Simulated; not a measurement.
Frontier orbitals of C3H6F2Ge, SMILES `C=C[CH2][GeH]([F])[F]`.

Cartesian coordinates in Å:
```
C 0.3576 -1.1727 -1.7028
C 0.6465 -0.8205 -0.4566
C -0.3604 -0.4646 0.5816
Ge -0.3621 1.4505 0.9027
F -1.4148 1.7979 2.2327
F 1.2103 1.8960 1.4742
H 1.1381 -1.4013 -2.4180
H -0.6683 -1.2536 -2.0490
H 1.6884 -0.7520 -0.1529
H -0.1411 -0.9323 1.5453
H -1.3719 -0.7508 0.2830
H -0.7222 2.4034 -0.2402
```

Total charge 0; spin multiplicity 1. Correlated methods include outer-core shells of Ge, which these sets cover unevenly. Scalar relativity is left out up to krypton. The geometry is a stationary point of PBE0-D4/def2-TZVP. It is one conformer, not always the lowest. Basis def2-TZVPP, the Gaussian-basis code of the program.

Orbital energies of one run (eV). Highest occupied ones, from the top: -7.71, -9.86, -10.41, -10.89, -11.19, -11.43, -11.53, -12.27, -12.49, -12.66, -13.05, -13.84, -15.71, -16.32. Empty: -0.48, 0.67, 0.90, 1.06, 1.72, 2.00.

(1) Which functional gave them?
A. LDA (SPW92)
B. B97M-V
C. HSE06 (plane-wave form)
D. PBE0

Answers

(1) D. HOMO energies: PBE0 -7.71, B97M-V -6.80, HSE06 -7.31, LDA (SPW92) -6.78 eV.

Wall times of runs on this molecule (12 atoms): PBE0-D4/def2-TZVPP single point, 2.3 s; B97M-V/def2-TZVPP single point, 2.7 s; PBE0-D4/def2-TZVP relaxation, 17 s; PBE0-D4/def2-TZVP vibrational analysis, 2.4 min. They ran on one NVIDIA H100 GPU, with 3 threads (processor not recorded). Some GPUs were shared, and the program was a development build.
